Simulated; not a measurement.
Computed with an electronic-structure code on PBE0-D4/def2-TZVP structures; ΔE is electronic, products minus reactants. CCSD(T)/CBS is the MP2 limit (def2-TZVPP, def2-QZVPP) plus CCSD(T) − MP2 in def2-TZVPP, frozen cores. Functionals use def2-TZVPP. B3LYP here is the variant with VWN-RPA as its local correlation; programs differ in this. Each species was taken in one conformer, which may not be the lowest. Close contacts that the SMILES don't draw, and that count in the energies: Cl···B 2.22 Å in `B[SiH2]CCl`.

`B[SiH2]CCl` + `C=NC(C)(F)F` → `B[SiH2]N=C` + `CC(F)(F)CCl`  (formal exchange of groups at the Si–C bond)

```csv
level,ΔE (kJ/mol),difference from CCSD(T)/CBS
PBE-D4,-16.1,20.8
r2SCAN-D4,-27.6,9.3
PBE0-D4,-23.0,13.9
B3LYP-D4,-39.9,-3.0
ωB97X-V,-35.9,1.0
ωB97M-V,-31.4,5.5
B2PLYP,-41.4,-4.5
PBE,-18.3,18.6
r2SCAN,-27.9,9.0
PBE0,-24.7,12.2
B3LYP,-43.7,-6.8
HF/def2-TZVPP,-78.0,-41.1
MP2/def2-TZVPP,-34.2,2.7
SCS-MP2/def2-TZVPP,-43.1,-6.2
CCSD/def2-TZVPP,-43.8,-6.9
CCSD(T)/def2-TZVPP,-35.8,1.1
HF/def2-QZVPP,-78.9,-42.0
MP2/def2-QZVPP,-35.2,1.7
SCS-MP2/def2-QZVPP,-44.3,-7.4
HF/CBS(def2),-79.0,-42.1
MP2/CBS(def2),-35.4,1.5
CCSD/CBS(def2),-44.9,-8.0
CCSD(T)/CBS,-36.9,0
```

Largest T1 diagnostic among the species: 0.013.

In def2-TZVPP, CCSD(T) changes the Hartree–Fock value by +42.3 kJ/mol (the triples alone add +8.0 kJ/mol) and MP2 changes it by +43.8 kJ/mol. The D4 term adds +3.8 kJ/mol with B3LYP and +1.7 kJ/mol with PBE0; it sums over pairs of atoms, weighted by their polarisabilities, and B3LYP, whose exchange is more repulsive, gets the larger term.

CCSD(T)/CBS has its own doubt, a few kJ/mol and more with outer-core shells, so smaller differences from it don't rank the levels.

Wall times of runs on species here (10 to 11 atoms): PBE-D4/def2-TZVPP single point (4 runs), 2.5 to 3.6 s each on 2 to 4 threads; B3LYP-D4/def2-TZVPP single point (4 runs), 4.2 to 7 s each on 2 to 4 threads; MP2/def2-QZVPP single point (4 runs), 19 to 30 s each on 2 to 4 threads; PBE0-D4/def2-TZVP vibrational analysis (2 runs), 1.8 to 2.9 min each on 2 threads. They ran on various AMD EPYC, Arm Neoverse and Intel Xeon processors. The hosts were shared, and the program was a development build.
